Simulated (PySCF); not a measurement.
Spinor energies of Rn⁺ (radon, charge +1)

Start: [Xe] 4f14 5d10 6s2 6p5; 6p1/2 filled at m_j = -1/2, +1/2; 6p3/2 filled at m_j = -1/2, +1/2, +3/2. Calculated with PySCF 2.14 in x2c-QZVPPall-2c (16s16p12d7f1g, 182 functions): generalised Hartree-Fock with the X2C-1e Hamiltonian and a Gaussian nucleus; one run each with spin-orbit coupling (SO) switched off, then screened by Boettger's factors.

```csv
spinor shell,electrons,"ε, spin-free (eV)","ε, screened SO (eV)",weight of nominal j (screened SO),"rms radius, screened SO (bohr)"
1s1/2,2,-98994.0,-98941.9,1.000,0.0169
2s1/2,2,-18202.4,-18185.6,1.000,0.0683
2p1/2,2,-15466.3,-17472.3,1.000,0.0575
2p3/2,4,-15466.3,-14716.5,1.000,0.0663
3s1/2,2,-4549.8,-4544.1,1.000,0.174
3p1/2,2,-3765.1,-4221.7,1.000,0.166
3p3/2,4,-3765.1,-3590.0,1.000,0.183
3d3/2,4,-2995.6,-3072.4,1.000,0.160
3d5/2,6,-2995.6,-2940.1,1.000,0.165
4s1/2,2,-1134.4,-1132.3,1.000,0.379
4p1/2,2,-873.20,-989.01,1.000,0.380
4p3/2,4,-873.20,-827.95,1.000,0.416
4d3/2,4,-578.50,-595.91,1.000,0.420
4f5/2,6,-256.60,-259.61,1.000,0.439
4f7/2,8,-256.60,-252.29,1.000,0.444
5s1/2,2,-238.63,-237.80,1.000,0.821
5p1/2,2,-159.67,-183.62,1.000,0.868
5p3/2,4,-159.67,-149.84,1.000,0.952
5d3/2,4,-66.483,-68.903,1.000,1.13
5d5/2,6,-66.483,-64.000,1.000,1.16
6s1/2,2,-37.665,-37.459,1.000,2.00
6p1/2,2,-20.126,-23.196,0.990,2.31
6p3/2,3,-20.126,-18.771,0.993,2.60
```

Task: Where does 4d5/2 lie, and what is the 4d spin-orbit splitting (screened SO)?

Result: At -565.10 eV, 30.816 eV above 4d3/2.

| quantity | spin-free | screened SO |
| --- | --- | --- |
| E (hartree) | -23536.83556 | -23589.75062 |
| M_J | 3/2 | 3/2 |
| ⟨J²⟩ | 3.763 | 3.762 |
| ⟨L²⟩ | 2.010 | 2.299 |
| ⟨S²⟩ | 0.753 | 1.046 |

Each row is a mean over spinors that exchange with the open shell spreads, by up to 2.234 eV (6s1/2).

Breit and QED terms are absent; they matter most for the inner s and p1/2 levels.

Densities and radii are taken from the X2C orbitals without a picture-change correction, which distorts them close to the nucleus.

Without spin-orbit coupling the j labels of p, d and f shells carry no meaning; the spin-free column gives the mean over the occupied spinors of each nl shell.

Run times: of two timed runs behind this, the shorter needed 11 s of wall time and the longer 14 s, on 4 threads of Arm Neoverse V2. The hosts were shared with other jobs. Work shared with other runs, such as the integrals, isn't counted.
